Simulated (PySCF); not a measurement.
## Correlation energy of Ru (ruthenium, neutral)

[Kr] 4d8, high-spin 3F determinant (an excited configuration). Calculation: PySCF 2.14, in aug-cc-pVTZ-PP with ECP28MDF (6s6p5d3f2g, 88 functions); scalar relativity through the core potential. Frozen: 4s2 4p6; 8 electrons correlated.

| level | correlation energy (mhartree) |
| --- | --- |
| CCSD | -225.74 |
| (T) | -13.51 |
| CCSD(T) | -239.25 |

Diagnostics: T1 = 0.0092, D1 = 0.0153, largest double amplitude 0.023.

Q: Is a single reference adequate?

A: Yes, within this model without spin-orbit coupling: T1 lies below 0.03 and no double amplitude reaches 0.07.
